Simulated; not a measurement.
All-electron atom: Lu V in [Xe] 4f13. All-electron calculation, Dirac Kohn-Sham, BLYP, spin-unpolarised, spherical densities, point nucleus; open shells fill j = l - 1/2 first. Program: a radial shooting solver on a logarithmic mesh with Libxc functionals.

Normalised radial functions P(r) = r R(r) (large component), r in bohr:

r	4f7/2	5d3/2
0.00299	0.0000	0.0001
0.003453	0.0000	0.0002
0.003987	0.0000	0.0003
0.004605	0.0000	0.0004
0.005318	0.0000	0.0005
0.006142	0.0000	0.0007
0.007093	0.0000	0.0011
0.008192	0.0000	0.0015
0.009461	0.0000	0.0022
0.01093	0.0001	0.0031
0.01262	0.0001	0.0045
0.01457	0.0002	0.0064
0.01683	0.0004	0.0091
0.01944	0.0007	0.0129
0.02245	0.0011	0.0181
0.02592	0.0019	0.0252
0.02994	0.0031	0.0346
0.03457	0.0051	0.0471
0.03993	0.0083	0.0631
0.04611	0.0133	0.0831
0.05326	0.0212	0.1072
0.06151	0.0332	0.1350
0.07103	0.0511	0.1651
0.08203	0.0773	0.1951
0.09474	0.1146	0.2211
0.1094	0.1662	0.2377
0.1264	0.2353	0.2384
0.1459	0.3242	0.2168
0.1685	0.4340	0.1678
0.1946	0.5629	0.0898
0.2248	0.7056	-0.0128
0.2596	0.8530	-0.1290
0.2998	0.9920	-0.2409
0.3462	1.1080	-0.3268
0.3999	1.1866	-0.3654
0.4618	1.2171	-0.3417
0.5333	1.1962	-0.2515
0.6159	1.1284	-0.1028
0.7113	1.0233	0.0863
0.8215	0.8935	0.2917
0.9487	0.7514	0.4879
1.096	0.6083	0.6514
1.265	0.4730	0.7642
1.461	0.3519	0.8154
1.688	0.2491	0.8028
1.949	0.1666	0.7332
2.251	0.1043	0.6209
2.6	0.0605	0.4853
3.002	0.0320	0.3458
3.467	0.0151	0.2198
4.004	0.0061	0.1224
4.625	0.0021	0.0591
5.341	0.0006	0.0243
6.168	0.0001	0.0083

4f7/2: eigenvalue -56.514 eV, 0 radial nodes, <r> = 0.689 bohr, 90 % of the charge inside 1.16 bohr. 5d3/2 (empty): eigenvalue -39.114 eV, 2 radial nodes at r = 0.221, 0.668 bohr, <r> = 1.82 bohr, 90 % of the charge inside 2.73 bohr.

The calculation behind this needed 0.21 s on one thread (processor not recorded).
